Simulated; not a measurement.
Results of a calculation; reference values are marked as such.
Coulomb parameter of the 5f shell of the americium ion Am2+ in the model configuration [Rn] 5f5.5 7p1.5, as a second difference U = [E(n + 0.25) + E(n - 0.25) - 2 E(n)] / (0.25)^2 with all orbitals relaxed. "Bare": the charge of the atom changes with n. "Screened": the 7p shell takes up the change at fixed total charge, which measures U(5f,5f) + U(7p,7p) - 2 U(5f,7p). Code: a radial shooting solver on a logarithmic mesh with Libxc functionals. Model: Dirac Kohn-Sham, PBE, spin-unpolarised, spherical densities, finite nucleus; open shells are shared between the two j in proportion to 2j + 1; Fermi nuclear charge, rms radius 5.9048 fm.

case,configuration,E - E(n) (eV)
start,[Rn] 5f5.5 7p1.5,0.000
bare +0.25,[Rn] 5f5.75 7p1.5,-6.039
bare -0.25,[Rn] 5f5.25 7p1.5,6.893
screened +0.25,[Rn] 5f5.75 7p1.25,-3.102
screened -0.25,[Rn] 5f5.25 7p1.75,3.435

U(bare) = 13.664 eV, U(screened by 7p) = 5.336 eV.

Run times: 5 timed runs behind this took 0.26 to 0.27 s of wall time each (median 0.27 s), on one thread (processor not recorded).
